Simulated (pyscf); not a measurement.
## Hydrogen shift: [H₂C=Sn–OH]• (SMILES [CH2]=[Sn][OH]) -> [H₃C–Sn=O]• (SMILES [CH3][Sn]=[O])

Gas phase, doublet surface, charge 0. Bonds broken: O2–H4. Bonds formed: C3–H4. PySCF, gas phase, ωB97X-D3(BJ)/def2-SVP geometries. MP2 and CC: frozen core, UHF for open shells. ΔMP2 is the change of the MP2 total energy from the triple- to the quadruple-zeta basis.

Transition state (Å):

```xyz
6

Sn     1.9741     0.5537    -0.1945
O      0.7933     1.4962     1.1603
C      1.0780    -0.8205     1.2264
H      0.5906     0.3546     1.6380
H      0.2019    -1.4273     0.9552
H      1.6542    -1.2172     2.0749
```

One imaginary mode, 2098i cm⁻¹; descent along it reached the two sides named.

| bond | change | reactant side (Å) | saddle | product side |
|---|---|---|---|---|
| O2–H4 | breaks | 0.965 | 1.254 | 2.8 |
| C3–H4 | forms | 2.9 | 1.337 | 1.099 |

Electronic energies relative to the reactant's lowest minimum found (eV):

| level | barrier | reaction energy | reverse barrier |
|---|---|---|---|
| ωB97X-D3(BJ)/def2-TZVP | 1.49 | +0.40 | 1.09 |
| PBE/def2-TZVP | 1.10 | +0.15 | 0.94 |
| r²SCAN/def2-TZVP | 1.30 | +0.33 | 0.97 |
| B3LYP-D3(BJ)/def2-TZVP | 1.38 | +0.31 | 1.07 |
| PBE0-D3(BJ)/def2-TZVP | 1.35 | +0.36 | 0.99 |
| M06-2X/def2-TZVP | 1.60 | +0.55 | 1.05 |
| ωB97M-D3(BJ)/def2-TZVP | 1.50 | +0.43 | 1.08 |
| HF/def2-TZVP | 2.13 | +0.17 | 1.96 |
| MP2/def2-QZVPP | 1.71 | +0.83 | 0.87 |
| CCSD/def2-TZVPP | 1.61 | +0.46 | 1.15 |
| CCSD(T)/def2-TZVPP | 1.46 | +0.43 | 1.03 |
| CCSD(T)/def2-TZVPP + ΔMP2(QZVPP) | 1.47 | +0.47 | 1.00 |

With CCSD(T)/def2-TZVPP + ΔMP2(QZVPP) energies and thermal terms (ideal gas, 1 atm, RRHO with modes under 100 cm⁻¹ raised to 100, one conformer, R ln 2 for rigid chiral ones), in eV:

| T (K) | ΔH‡ | ΔG‡ | ΔH | ΔG |
|---|---|---|---|---|
| 298 | 1.35 | 1.40 | +0.51 | +0.50 |
| 600 | 1.31 | 1.48 | +0.48 | +0.50 |
| 900 | 1.29 | 1.57 | +0.47 | +0.51 |
| 1200 | 1.27 | 1.66 | +0.46 | +0.53 |

The product's structure keeps one small imaginary mode (19i cm⁻¹), which is counted here as a real one raised to 100 cm⁻¹, so ΔG of reaction is less certain than its digits suggest. This is the saddle that the search found; another between the same sides may lie lower. The CCSD(T) − MP2 part came from the unnamed code, without density fitting, on the same reference. The frozen core leaves the outer d or s,p core shells of the metals and heavy elements correlated in the MP2 and CC values, and def2-TZVPP describes them poorly, which can shift differences by a few kcal/mol. Elements past Kr carry the def2 core potentials, without spin-orbit coupling.
